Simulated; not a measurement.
Results of a calculation; reference values are marked as such.
All-electron atom: Pr4+ in [Xe] 4f1. Level of theory: scalar-relativistic Kohn-Sham, PBEsol, spin-polarised, spherical densities, finite nucleus; open shells are filled with parallel spins first (spin-orbit coupling, left out, can overturn this in heavy ions); Fermi nuclear charge, rms radius 4.8919 fm (a radial shooting solver on a logarithmic mesh with Libxc functionals).

Unscreened Slater integrals over Kohn-Sham orbitals (hartree). They are taken over the spin-up orbitals.

F0(4f,4f): 0.99032
F2(4f,4f): 0.47447
F4(4f,4f): 0.29837
F6(4f,4f): 0.21484
F0(4f,5p): 0.66315
F2(4f,5p): 0.24340
G2(4f,5p): 0.12679
G4(4f,5p): 0.099494
F0(4f,5s): 0.72645
G3(4f,5s): 0.14406
F0(4f,4d): 1.1019
F2(4f,4d): 0.53066
F4(4f,4d): 0.33920
G1(4f,4d): 0.62772
G3(4f,4d): 0.39363
G5(4f,4d): 0.27820
F0(5p,5p): 0.55992
F2(5p,5p): 0.30447
F0(5p,5s): 0.59114
G1(5p,5s): 0.40014
F0(5p,4d): 0.69365
F2(5p,4d): 0.20683
G1(5p,4d): 0.059319
G3(5p,4d): 0.058185
F0(5s,5s): 0.63031
F0(5s,4d): 0.76646
G2(5s,4d): 0.085989
F0(4d,4d): 1.2562
F2(4d,4d): 0.64013
F4(4d,4d): 0.42860

Derived for the open shells (J is the average intra-shell exchange parameter used in DFT+U). 4f: F4/F2 = 0.629, F6/F2 = 0.453, J = (286 F2 + 195 F4 + 250 F6)/6435 = 0.03848 hartree.

Timing: the calculation behind this needed 0.24 s of wall time on one thread (processor not recorded).
